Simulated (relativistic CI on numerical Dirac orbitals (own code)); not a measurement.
Inner-shell lines of Rn⁵⁷⁺

Method of calculation: Dirac-Coulomb-Breit CI, KLI orbitals optimised for each configuration, QED by a radiative potential, unscaled Slater integrals (own radial code, finite nucleus).

Configuration list (outside the closed core 2s2 2p6 3s2 3p6 3d10): 1s²4s, 1s4s4p, 1s4s5p, 1s4p5p, 1s²4p, 1s4p². Levels of other configurations are missing.

The table holds the strongest lines. The upper levels have an inner-shell vacancy. Auger decay, open to those above the ionisation limit, is not computed, and radiative decays to configurations outside the model are missing too. Absolute energies can be off by a few tenths of a per cent, so close lines can change order. LS names give the leading component, which can be well under half, for lower levels too. Brackets number the levels in order of energy.

| E (eV) | Upper | Lower | A (s⁻¹) | gA (s⁻¹) |
| --- | --- | --- | --- | --- |
| 98132.5 | 1s4s4p ⁴P°3/2 [5] | 1s²4s ²S1/2 [1] | 1.20e+15 | 4.81e+15 |
| 98136.9 | 1s4p² ⁴P1/2 [7] | 1s²4p ²P°1/2 [2] | 1.91e+15 | 3.82e+15 |
| 98137.8 | 1s4p² ⁴P3/2 [12] | 1s²4p ²P°3/2 [3] | 9.37e+14 | 3.75e+15 |
| 98140.4 | 1s4p² ²P1/2 [13] | 1s²4p ²P°3/2 [3] | 1.28e+15 | 2.56e+15 |
| 98141.6 | 1s4p² ²D5/2 [14] | 1s²4p ²P°3/2 [3] | 1.25e+15 | 7.52e+15 |
| 98365.1 | 1s4p² ²P1/2 [13] | 1s²4p ²P°1/2 [2] | 2.79e+15 | 5.58e+15 |
| 98367.8 | 1s4s4p ²P°3/2 [9] | 1s²4s ²S1/2 [1] | 2.85e+15 | 1.14e+16 |
| 98373.9 | 1s4p² ⁴P5/2 [16] | 1s²4p ²P°3/2 [3] | 7.31e+14 | 4.39e+15 |
| 98374.1 | 1s4p² ²D3/2 [15] | 1s²4p ²P°1/2 [2] | 2.40e+15 | 9.62e+15 |
| 98379.7 | 1s4p² ²P3/2 [17] | 1s²4p ²P°3/2 [3] | 4.12e+15 | 1.65e+16 |
| 98384.3 | 1s4s4p ²P°1/2 [10] | 1s²4s ²S1/2 [1] | 2.63e+15 | 5.25e+15 |
| 98388.8 | 1s4p² ²S1/2 [18] | 1s²4p ²P°3/2 [3] | 2.08e+15 | 4.17e+15 |
| 99590.7 | 1s4p5p ⁴D3/2 [25] | 1s²4p ²P°1/2 [2] | 5.84e+14 | 2.34e+15 |
| 99606.1 | 1s4p5p ²D5/2 [33] | 1s²4p ²P°3/2 [3] | 5.80e+14 | 3.48e+15 |
| 99706.8 | 1s4p5p ²P1/2 [31] | 1s²4p ²P°1/2 [2] | 1.35e+15 | 2.70e+15 |
| 99711.4 | 1s4p5p ²D3/2 [32] | 1s²4p ²P°1/2 [2] | 8.77e+14 | 3.51e+15 |
| 99712.2 | 1s4s5p ²P°3/2 [23] | 1s²4s ²S1/2 [1] | 8.79e+14 | 3.51e+15 |
| 99714.0 | 1s4s5p ²P°1/2 [24] | 1s²4s ²S1/2 [1] | 1.33e+15 | 2.66e+15 |
| 99717.8 | 1s4p5p ²D5/2 [40] | 1s²4p ²P°3/2 [3] | 1.25e+15 | 7.49e+15 |
| 99723.3 | 1s4p5p ²P3/2 [42] | 1s²4p ²P°3/2 [3] | 8.65e+14 | 3.46e+15 |

Run time: the calculation behind this took 0.39 s of wall time on one thread (processor not recorded).
